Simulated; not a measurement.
Values are calculated unless marked as measured or tabulated.
Species: Cf42+. Configuration: [Kr] 4d10 4f10 (the NIST ground configuration). Level of theory: scalar-relativistic Kohn-Sham, r2SCAN, spin-polarised, spherical densities, finite nucleus; open shells are filled with parallel spins first (spin-orbit coupling, left out, can overturn this in heavy ions); meta-GGA in the generalised Kohn-Sham scheme; Fermi nuclear charge, rms radius 5.84 fm (estimated from 0.836 A^(1/3) + 0.57 fm) (a radial shooting solver on a logarithmic mesh with Libxc functionals).

Normalised radial functions P(r) = r R(r), r in bohr:

```
   r/bohr * 4d up, o 4f up (the largest magnitude, 2.01, reaches the edge; | marks zero, & curves that meet)
 0.001054                             &
  0.00134                             &
 0.001703                             &
 0.002165                             &
 0.002753                             &
 0.003528                             &
 0.004485                             &
 0.005701                             &
 0.007247                             &
 0.009213                             &
  0.01171                             o*
  0.01489                             o*
  0.01893                             o *
  0.02406                             o  *
  0.03059                             o     *
  0.03889                             |o       *
  0.04943                             | o         *
  0.06284                             |  o           *
  0.07989                             |     o          *
   0.1016                             |         o    *
   0.1291                             |      *        o
   0.1654                       *     |                     o
   0.2103          *                  |                         o
   0.2674  *                          |                         o
   0.3399   *                         |                     o
   0.4321            *                |              o
   0.5493                     *       |       o
   0.6983                           * |  o
   0.8877                             *o
```

4d up: eigenvalue -2422.7 eV, 1 radial node at r = 0.150 bohr, <r> = 0.308 bohr, 90 % of the charge inside 0.451 bohr. 4f up: eigenvalue -2019.0 eV, 0 radial nodes, <r> = 0.290 bohr, 90 % of the charge inside 0.436 bohr.

The calculation behind this took 0.24 s of wall time on one thread (processor not recorded).
